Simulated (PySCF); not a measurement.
Predicted microwave data (PBE0-D3(BJ)/def2-SVP geometry optimisation, gas phase (PySCF)) for one isomer of C6H12O:

```
Rotational constants : A = 4531, B = 1485, C = 1358 MHz
Dipole components    : |μa| = 1.06 D, |μb| = 0.71 D, |μc| = 0.33 D
Inertial defect      : -79.59 u·Å²
κ                    : -0.92
```

Question: Which candidate fits, each taken in the one conformer that was computed?
A. `[CH3:1][O:2]/[CH:3]=[CH:4]\[CH:5]([CH3:6])[CH3:7]` with C1–O2–C3–C4 -171°, C3–C4–C5–C6 119°
B. `[OH:1][CH:2]1[CH2:3][CH2:4][CH2:5][CH2:6][CH2:7]1` with H–O1–C2–C3 -63°, O1–C2–C3–C4 -179°, C2–C3–C4–C5 -55°, C3–C4–C5–C6 55°, C4–C5–C6–C7 -55°
C. `[CH3:1]/[CH:2]=[C:3](\[CH3:4])[CH2:5][O:6][CH3:7]` with C2–C3–C5–O6 -127°, C3–C5–O6–C7 69°

Answer: C. It is C/C=C(\C)COC, a near-prolate asymmetric top, point group C1. The candidates at the same level (rigid rotor, commonest isotopes):

```
      SMILES  A (MHz)  B (MHz)  C (MHz)  μa (D)  μb (D)  μc (D)  Δ (u·Å²)  point group                        rotor
   OC1CCCCC1     4310     2232     1619    1.30    0.00    1.00    -31.61           Cs               asymmetric top
C/C=C(\C)COC     4531     1485     1358    1.06    0.71    0.33    -79.59           C1  near-prolate asymmetric top
CO/C=C\C(C)C     5434     1229     1174    1.54    0.15    0.44    -73.62           C1  near-prolate asymmetric top
```

`OC1CCCCC1` has B 50 % too high; `CO/C=C\C(C)C` has A 20 % too high. No structure here is proved a minimum.

Run times: 3 timed runs behind this (PBE0-D3(BJ)/def2-SVP geometry optimisation; inputs of 19 atoms) took 41 s to 1.7 min of wall time each, on one thread of Arm Neoverse V2 (where recorded). Some hosts were shared with other jobs.
